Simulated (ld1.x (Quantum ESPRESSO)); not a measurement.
**Pseudopotential generation for neptunium: PAW, PBE, scalar-relativistic.**

ld1.x (Quantum ESPRESSO) 7.5 input, shortened:

```
&input
   title='Np', zed=93., rel=1, dft='PBE', iswitch=3,
   config='[Rn] 5f4 6d1 7s2 7p0'
 /
 &inputp
   pseudotype=3, lpaw=.true., tm=.true., lloc=-1, rcloc=2.46,
   nlcc=.false.,
   which_augfun='BESSEL', rmatch_augfun=1.10
 /
8
6S  1  0   2.00   0.00  2.70  2.85  0.0
7S  2  0   2.00   0.00  2.70  2.85  0.0
6P  2  1   6.00   0.00  2.35  3.05  0.0
7P  3  1   0.00   0.00  2.35  3.05  0.0
5D  3  2  10.00   0.00  1.10  1.45  0.0
6D  4  2   1.00   0.00  1.10  1.45  0.0
5F  4  3   4.00   0.00  1.60  1.90  0.0
5F  4  3   0.00   0.10  1.60  1.90  0.0
 &test
   configts(1)='5d10 5f4 6s2 6p6 6d1 7s2 7p0'
 /
```

Poles of the logarithmic derivatives, all-electron (AE) and pseudo (PS). s: poles at -3.6, 1.5 (AE) and -3.6, 1.6 (PS) Ry. p: poles at -1.6, 3.0 (AE) and -3.7, -1.7, 2.7 (PS) Ry. d: poles at 0.5 (AE) and 0.5 (PS) Ry. f: poles at -0.3, 3.1 (AE) and -0.3, 3.1 (PS) Ry. Test radius 3.32 bohr.

* Configuration tests: test run stopped at test 2 of 7 (negative rho)
* Lowest eigenvalue of the overlap operator: -0.16 (p channel); it is negative, so in a basis up to 400 Ry S is not positive definite and the file is unfit for use

The ghost test of this file was not conclusive. Its overlap operator is not positive definite in a basis up to 400 Ry (lowest eigenvalue p -0.16), so the file is unfit for use: the generalised eigenproblem breaks down once the basis is large enough, and its test numbers describe a broken file.

Time and hardware: the calculation behind this needed 7.6 s on one thread (processor not recorded).
